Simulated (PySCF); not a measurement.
Work out the structure from these simulated measurements.

Formula: C9H10O2.

* 13C NMR: chemical shifts (computed TMS as zero) by class: 172.3 (1 C), 138.8 (1 C), 136.8 (2 C), 135.3 (1 C), 133.5 (2 C), 63.2 (1 C), 16.7 (1 C) ppm [GIAO PBE0/pcSseg-1]
* Rotational structure: rotational constants A, B, C: 2.973, 0.617, 0.539 GHz [GFN2-xTB]
* Dipole: 1.89 D [PBE0/pcSseg-1]
* NMR, other nuclei: isotropic shieldings of nuclei other than C and H, by class: -71 (1 O), 131 (1 O) ppm [GIAO PBE0/pcSseg-1]
* 1H NMR: chemical shifts (computed TMS as zero) by class: 8.58 (2 H), 7.82 (1 H), 7.75 (2 H), 4.70 (2 H), 1.41 (3 H) ppm [GIAO PBE0/pcSseg-1]

Gas-phase values; electronic properties from PySCF, density fitting. Levels stand in brackets. One conformer (not necessarily the lowest) at the GFN2-xTB geometry, without solvent, vibrations or thermal averaging. NMR values are class means; diastereotopic atoms form classes of their own.

Task: Give a SMILES that accounts for the data.

Result: Numbering: `[CH3:1][CH2:2][O:3][C:4](=[O:5])[c:6]1[cH:7][cH:8][cH:9][cH:10][cH:11]1`. Its formula, C9H10O2, gives 5 degrees of unsaturation: 1 ring and 4 π bonds in the structure found (Kekulé form). 9 carbons fall into 7 classes; from least to most shielded: ester carbonyl carbon [C4] (172.3 ppm), aromatic CH carbon [C9] (138.8 ppm), aromatic CH carbon [C7/C11] (136.8 ppm, 2 C), substituted aromatic carbon [C6] (135.3 ppm), aromatic CH carbon [C8/C10] (133.5 ppm, 2 C), chain sp3 carbon bound to oxygen [C2] (63.2 ppm), methyl carbon [C1] (16.7 ppm). Hydrogen classes from least to most shielded: 2 H on the ortho carbons, C7/C11 (8.58 ppm), 1 H on the para carbon, C9 (7.82 ppm), 2 H on the meta carbons, C8/C10 (7.75 ppm), 2 H on an sp3 carbon bound to oxygen, C2 (4.70 ppm, a mean of values up to 1.2 ppm apart in this geometry), 3 H on a methyl carbon, C1 (1.41 ppm, a mean of values up to 1.0 ppm apart in this geometry). The other shieldings belong to: -71 ppm, ester carbonyl oxygen [O5]; 131 ppm, ester single-bonded oxygen [O3]. The optimised geometry has point group C1 and is an asymmetric top. Structure: `CCOC(=O)c1ccccc1`. The assignments are read from this structure; whether some other isomer fits the data as well wasn't checked.

The values belong to the conformer `[CH3:1][CH2:2][O:3][C:4](=[O:5])[c:6]1[cH:7][cH:8][cH:9][cH:10][cH:11]1`: C1–C2–O3–C4 82°, C2–O3–C4–O5 2°, O3–C4–C6–C7 176°.

Cost: the PBE0/pcSseg-1 NMR shielding run behind this (21 atoms in its input) took 48 s on one thread (processor not recorded).
